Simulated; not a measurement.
Reaction (formal exchange of groups at the Si–B bond): `OB[SiH]1C[SiH2]1` + `BCl` → `ClB[SiH]1C[SiH2]1` + `BO`

Calculated with an electronic-structure code (gas phase, PBE0-D4/def2-TZVP geometries, no zero-point term in ΔE). CBS: MP2 limit from def2 TZ/QZ plus the TZ coupled-cluster correction, frozen cores. This one scheme is used for every species. Functionals use def2-TZVPP. B3LYP here is the variant with VWN-RPA as its local correlation; programs differ in this. One conformer a species, not always the lowest.

```csv
level,ΔE (kcal/mol),difference from CCSD(T)/CBS
PBE-D4,-3.9,-0.9
PBE0-D4,-3.3,-0.3
B3LYP-D4,-3.2,-0.2
ωB97X-V,-2.1,0.9
ωB97M-V,-2.7,0.3
B2PLYP,-2.5,0.5
r2SCAN,-3.5,-0.5
PBE0,-2.7,0.3
HF/def2-TZVPP,0.0,3.0
SCS-MP2/def2-TZVPP,-2.5,0.5
CCSD(T)/def2-TZVPP,-2.6,0.4
HF/def2-QZVPP,0.1,3.1
MP2/def2-QZVPP,-3.5,-0.5
SCS-MP2/def2-QZVPP,-2.7,0.3
HF/CBS(def2),0.1,3.1
MP2/CBS(def2),-3.7,-0.7
CCSD(T)/CBS,-3.0,0
```

Largest T1 diagnostic among the species: 0.015.

In def2-TZVPP, CCSD(T) changes the Hartree–Fock value by −2.7 kcal/mol (the triples alone add −0.6 kcal/mol) and MP2 changes it by −3.3 kcal/mol. The D4 term adds −1.1 kcal/mol with B3LYP and −0.6 kcal/mol with PBE0; it sums over pairs of atoms, weighted by their polarisabilities, and B3LYP, whose exchange is more repulsive, gets the larger term.

CCSD(T)/CBS has its own doubt, a few kJ/mol and more with outer-core shells, so smaller differences from it don't rank the levels.

Wall-clock times of runs on species here (4 to 12 atoms): PBE-D4/def2-TZVPP single point (4 runs), 0.6 to 3.8 s each on 2 to 4 threads; MP2/def2-QZVPP single point (2 runs), 15 to 38 s each on 4 threads. They ran on Arm Neoverse V1 or Intel Xeon 6975P-C (where recorded). Some hosts were shared with other jobs. The program was a development build.
